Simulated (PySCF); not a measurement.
Job file and geometry (Å, from GFN2-xTB) of a spin–spin coupling run on SMILES C(NB)(C)C, C3H10BN, B3LYP/pcJ-1 indirect spin-spin coupling, non-relativistic, gas phase in PySCF; density fitting, a coarse starting grid and PySCF grid level 2 are the driver's defaults:

```
$ OMP_NUM_THREADS=1 python probes_run.py task.json out

{"job": {"kind": "j", "xc": "B3LYP", "basis": "pcJ-1"}, "charge": 0, "multiplicity": 1}
B      2.240881    -0.458488    -0.139005
N      0.924423    -0.294917    -0.503116
C     -0.187005     0.118721     0.328454
C     -0.794833     1.418363    -0.204531
C     -1.244616    -0.985959     0.391298
H      2.556833    -0.248616     0.970108
H      3.012926    -0.803660    -0.950140
H      0.625952    -0.470744    -1.452887
H      0.208319     0.293675     1.333850
H     -1.599202     1.755090     0.444192
H     -1.197847     1.266342    -1.204489
H     -0.035427     2.195284    -0.252806
H     -1.656515    -1.173013    -0.599249
H     -2.055985    -0.696322     1.054100
H     -0.802318    -1.907766     0.762307
```

**Question.** Write the output of this run.

**Answer.** 
```
coarse grid: 11608 points
cycle   1  E = -199.9044465656  dE =  2.302e-01  |g| = 4.718e-01  |ddm| = 2.771e+00
cycle   2  E = -199.8918234057  dE =  1.262e-02  |g| = 5.371e-01  |ddm| = 7.771e-01
cycle   3  E = -199.9601924796  dE = -6.837e-02  |g| = 9.615e-02  |ddm| = 4.215e-01
cycle   4  E = -199.9619921243  dE = -1.800e-03  |g| = 4.021e-02  |ddm| = 8.749e-02
cycle   5  E = -199.9623249595  dE = -3.328e-04  |g| = 8.175e-03  |ddm| = 2.503e-02
cycle   6  E = -199.9623407062  dE = -1.575e-05  |g| = 1.467e-03  |ddm| = 7.505e-03
cycle   7  E = -199.9623412244  dE = -5.181e-07  |g| = 3.680e-04  |ddm| = 1.382e-03
final grid: 109544 points
cycle   8  E = -200.0011888846  dE = -9.580e-05  |g| = 6.817e-03  |ddm| = 2.043e-02
cycle   9  E = -200.0011782530  dE =  1.063e-05  |g| = 9.592e-03  |ddm| = 1.132e-02
cycle  10  E = -200.0011995704  dE = -2.132e-05  |g| = 1.262e-03  |ddm| = 6.880e-03
cycle  11  E = -200.0011998716  dE = -3.012e-07  |g| = 5.254e-04  |ddm| = 1.068e-03
cycle  12  E = -200.0011999281  dE = -5.644e-08  |g| = 9.687e-05  |ddm| = 3.372e-04
cycle  13  E = -200.0011999305  dE = -2.420e-09  |g| = 1.144e-05  |ddm| = 9.026e-05
cycle  14  E = -200.0011999305  dE = -2.251e-11  |g| = 5.240e-06  |ddm| = 9.432e-06
converged SCF energy = -200.0011999305

Indirect spin-spin couplings (Hz)
  i      j    bonds     total        FC       PSO       DSO        SD
  0 B    1 N    1    -29.952   -32.892     3.595    -0.079    -0.576
  0 B    2 C    2      1.442     1.731    -0.208    -0.083     0.002
  0 B    3 C    3      1.395     1.374     0.120    -0.086    -0.012
  0 B    4 C    3      1.354     1.332     0.119    -0.086    -0.011
  0 B    5 H    1    132.262   132.330    -1.088     0.673     0.347
  0 B    6 H    1    132.693   132.730    -1.021     0.630     0.354
  0 B    7 H    2      0.584     2.014    -0.329    -0.963    -0.139
  0 B    8 H    3      4.135     4.468    -0.311     0.030    -0.052
  0 B    9 H    4      0.342     0.378     0.434    -0.459    -0.010
  0 B   10 H    4     -0.156    -0.127     0.380    -0.402    -0.008
  0 B   12 H    4     -0.155    -0.125     0.379    -0.401    -0.007
  0 B   13 H    4      0.328     0.364     0.432    -0.458    -0.010
  1 N    2 C    1    -10.004    -9.526     0.325    -0.102    -0.700
  1 N    3 C    2     -0.093    -0.366     0.215    -0.004     0.061
  1 N    4 C    2     -0.086    -0.360     0.216    -0.004     0.062
  1 N    5 H    2     -1.735    -2.399     0.597     0.076    -0.009
  1 N    6 H    2     -2.799    -3.383     0.518     0.084    -0.018
  1 N    7 H    1    -80.699   -77.425    -2.555    -0.376    -0.343
  1 N    8 H    2     -1.341    -1.319    -0.030     0.030    -0.021
  1 N    9 H    3     -5.492    -5.529    -0.131     0.185    -0.017
  1 N   10 H    3     -1.568    -1.556    -0.022    -0.005     0.015
  1 N   11 H    3     -0.880    -0.941     0.027    -0.023     0.056
  1 N   12 H    3     -1.549    -1.538    -0.022    -0.005     0.016
  1 N   13 H    3     -5.479    -5.517    -0.130     0.185    -0.017
  1 N   14 H    3     -0.888    -0.948     0.027    -0.023     0.056
  2 C    3 C    1     35.730    36.081    -0.568     0.216         -
  2 C    4 C    1     35.688    36.039    -0.567     0.216         -
  2 C    5 H    3      8.121     8.203    -0.115     0.033         -
  2 C    6 H    3     10.562    10.630     0.324    -0.391         -
  2 C    7 H    2      0.906     0.856     0.338    -0.288         -
  2 C    8 H    1    144.222   142.978     0.132     1.112         -
  2 C    9 H    2     -1.445    -1.468     0.102    -0.079         -
  2 C   10 H    2     -4.927    -4.955     0.110    -0.082         -
  2 C   11 H    2     -4.269    -4.241     0.057    -0.084         -
  2 C   12 H    2     -4.931    -4.958     0.109    -0.081         -
  2 C   13 H    2     -1.462    -1.485     0.101    -0.078         -
  2 C   14 H    2     -4.273    -4.246     0.057    -0.084         -
  3 C    4 C    2      2.329     2.558    -0.226    -0.002         -
  3 C    5 H    4     -0.541    -0.521     0.141    -0.161         -
  3 C    6 H    4     -0.437    -0.432     0.237    -0.241         -
  3 C    7 H    3      1.725     1.721     0.020    -0.016         -
  3 C    8 H    2     -1.672    -1.598     0.071    -0.145         -
  3 C    9 H    1    130.572   128.744     1.179     0.649         -
  3 C   10 H    1    131.388   129.527     1.174     0.687         -
  3 C   11 H    1    134.629   132.905     1.069     0.656         -
  3 C   12 H    3      3.712     3.730    -0.014    -0.003         -
  3 C   13 H    3      1.191     1.209    -0.005    -0.012         -
  3 C   14 H    3     10.063    10.109     0.423    -0.468         -
  4 C    5 H    4     -0.545    -0.524     0.139    -0.159         -
  4 C    6 H    4     -0.448    -0.443     0.236    -0.241         -
  4 C    7 H    3      1.681     1.678     0.023    -0.019         -
  4 C    8 H    2     -1.665    -1.590     0.070    -0.145         -
  4 C    9 H    3      1.197     1.214    -0.006    -0.012         -
  4 C   10 H    3      3.701     3.718    -0.013    -0.004         -
  4 C   11 H    3     10.070    10.115     0.423    -0.468         -
  4 C   12 H    1    131.512   129.653     1.172     0.687         -
  4 C   13 H    1    130.516   128.688     1.179     0.648         -
  4 C   14 H    1    134.708   132.985     1.068     0.656         -
  5 H    6 H    2      7.630     7.682     2.095    -2.147         -
  5 H    7 H    3     12.735    13.134     2.797    -3.196         -
  5 H    8 H    4     -0.403    -0.438    -1.562     1.596         -
  5 H    9 H    5     -0.252    -0.184     0.779    -0.847         -
  5 H   13 H    5     -0.253    -0.184     0.775    -0.843         -
  6 H    7 H    3      7.658     8.031     0.082    -0.454         -
  6 H    8 H    4     -0.408    -0.262     1.170    -1.316         -
  7 H    8 H    3     13.250    13.335     3.582    -3.667         -
  7 H    9 H    4     -0.439    -0.355     1.701    -1.785         -
  7 H   11 H    4     -0.334    -0.209     0.524    -0.649         -
  7 H   13 H    4     -0.440    -0.355     1.702    -1.787         -
  7 H   14 H    4     -0.335    -0.210     0.535    -0.661         -
  8 H    9 H    3      3.035     3.119     0.256    -0.340         -
  8 H   10 H    3     12.988    13.102     2.717    -2.831         -
  8 H   11 H    3      3.743     3.822     0.258    -0.337         -
  8 H   12 H    3     12.986    13.100     2.716    -2.830         -
  8 H   13 H    3      3.054     3.138     0.249    -0.333         -
  8 H   14 H    3      3.720     3.800     0.259    -0.338         -
  9 H   10 H    2    -13.622   -13.750     2.707    -2.579         -
  9 H   11 H    2    -13.392   -13.492     2.776    -2.677         -
  9 H   12 H    4     -0.349    -0.246     0.506    -0.610         -
  9 H   13 H    4      0.285     0.277    -1.170     1.178         -
  9 H   14 H    4      0.279     0.364     1.511    -1.596         -
 10 H   11 H    2    -12.976   -13.097     2.673    -2.552         -
 10 H   12 H    4     -0.228    -0.269    -1.249     1.289         -
 10 H   13 H    4     -0.350    -0.247     0.515    -0.618         -
 10 H   14 H    4     -0.262    -0.182     1.540    -1.620         -
 11 H   12 H    4     -0.258    -0.178     1.541    -1.621         -
 11 H   13 H    4      0.272     0.356     1.510    -1.595         -
 11 H   14 H    4      3.551     3.615     1.805    -1.869         -
 12 H   13 H    2    -13.589   -13.717     2.708    -2.580         -
 12 H   14 H    2    -12.919   -13.039     2.676    -2.556         -
 13 H   14 H    2    -13.422   -13.521     2.771    -2.672         -
```

Size and cost of the density-fitted run: 235 basis functions, 71 s wall time on 1 thread of an Intel Xeon, shared host; peak memory 0.95 GiB.
